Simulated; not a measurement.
The input (input.yaml):

```yaml
crystal:
  periodic: [false, false, false]
  atoms:
    - { symbol: "N", position_ang: [-1.8408, 1.117, 0.407] }
    - { symbol: Si, position_ang: [-0.6616, 1.4001, -0.8818] }
    - { symbol: C, position_ang: [-0.0052, -0.2255, -1.4167] }
    - { symbol: S, position_ang: [-0.754, -1.1994, -2.0032] }
    - { symbol: Te, position_ang: [2.0826, -0.6575, -1.1278] }
    - { symbol: Si, position_ang: [1.594, -1.3844, 1.2082] }
    - { symbol: H, position_ang: [-2.6103, 0.5607, -0.0101] }
    - { symbol: H, position_ang: [-1.3952, 0.6235, 1.1465] }
    - { symbol: H, position_ang: [-1.2654, 2.0919, -1.9949] }
    - { symbol: H, position_ang: [0.431, 2.2407, -0.3267] }
    - { symbol: H, position_ang: [2.8236, -1.8688, 1.8675] }
    - { symbol: H, position_ang: [0.6309, -2.4855, 1.1869] }
    - { symbol: H, position_ang: [0.9908, -0.2476, 1.9598] }
basis:
  gaussian: { orbitals: def2-SVP }
hamiltonian:
  xc: b3lyp
relax:
  f_tol: 0.015
  max_steps: 40
output:
  orbitals: {}
```

Launched with:

```bash
$ dft run input.yaml --threads 2 --pin off --max-ram 3072MiB --backend cpu --events-out ev --progress --plain --runs-dir out
```

Hardware: 2 threads of Intel(R) Xeon(R) Platinum 8375C CPU @ 2.90GHz (Ice Lake), on a shared host.

Roughly how long does this run take, and how much memory?

5.5 min, with a peak of 0.5 GiB, for 40 ionic steps.
